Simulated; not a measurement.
Reaction (formal exchange of groups at the Si–C bond): `N[SiH2]C=S` + `CC(=O)[SeH]` → `N[SiH2]C(=O)[SeH]` + `CC=S`

Gas-phase electronic energies from the program, PBE0-D4/def2-TZVP geometries. CBS: MP2 limit from def2 TZ/QZ plus the TZ coupled-cluster correction, frozen cores. Functionals use def2-TZVPP. B3LYP here is the variant with VWN-RPA as its local correlation; programs differ in this. For Se outer-core shells are correlated without core-valence functions, which leaves a few kJ/mol of doubt a bond. Scalar relativity is left out up to krypton. One conformer a species, not always the lowest.

`N[SiH2]C=S`:

Cartesian coordinates in Å:
```
N 0.615 0.145 1.341
Si 0.595 -0.276 -0.306
C -1.166 -0.001 -0.915
S -2.327 0.668 -0.019
H -0.190 0.632 1.707
H 1.452 0.307 1.871
H 1.487 0.534 -1.188
H 0.944 -1.703 -0.554
H -1.409 -0.306 -1.937
```

`CC(=O)[SeH]`:

```xyz
8

C     0.105   -0.580   -0.634
C     0.566    0.617    0.145
O     1.572    1.221   -0.064
Se   -0.592    1.200    1.605
H     0.836   -0.802   -1.411
H    -0.005   -1.438    0.032
H    -0.869   -0.379   -1.084
H    -1.611    0.160    1.411
```

`N[SiH2]C(=O)[SeH]`:

Cartesian coordinates in Å:
```
N 0.251 -0.412 1.889
Si -0.372 0.204 0.429
C 0.627 -0.291 -1.147
O 1.608 -0.972 -1.152
Se -0.082 0.415 -2.849
H 1.103 -0.035 2.273
H 0.164 -1.392 2.102
H -0.353 1.687 0.455
H -1.742 -0.317 0.203
H -1.203 1.113 -2.203
```

`CC=S`:

```xyz
7

C    -0.554   -0.293   -0.248
C     0.658    0.401    0.249
S     1.588   -0.069    1.474
H    -0.427   -0.546   -1.307
H    -1.414    0.385   -0.200
H    -0.766   -1.196    0.323
H     0.915    1.317   -0.292
```

**Question.** Is it downhill or uphill in electronic energy at CCSD(T)/CBS, and by how much? (Estimate.)

**Answer.** Computed: Uphill: ΔE = +7.0 kJ/mol.

**Question.** What do these levels give: PBE0-D4, B3LYP, CCSD/def2-TZVPP, CCSD(T)/def2-TZVPP, HF/def2-QZVPP, MP2/CBS(def2)? (Estimate.)

**Answer.** Computed: PBE0-D4 4.4, B3LYP 1.4, CCSD/def2-TZVPP 8.6, CCSD(T)/def2-TZVPP 6.7, HF/def2-QZVPP 10.2, MP2/CBS(def2) 7.8 kJ/mol.

Largest T1 diagnostic among the species: 0.016.

From PBE to PBE0 (25 % exact exchange), in def2-TZVPP and without D4, ΔE moves by +5.2 kJ/mol.

Wall times of runs on species here (7 to 10 atoms): PBE0-D4/def2-TZVPP single point (4 runs), 1 to 3.9 s each; MP2/def2-QZVPP single point (4 runs), 7 to 27 s each; PBE0-D4/def2-TZVP relaxation (4 runs), 6 to 65 s each; CCSD(T)/def2-TZVPP single point (4 runs), 10 s to 2.4 min each; PBE0-D4/def2-TZVP vibrational analysis (3 runs), 28 s to 2.4 min each. They ran on 2 to 4 threads of Arm Neoverse V1 or Intel Xeon Platinum 8488C. The hosts were shared, and the program was a development build.
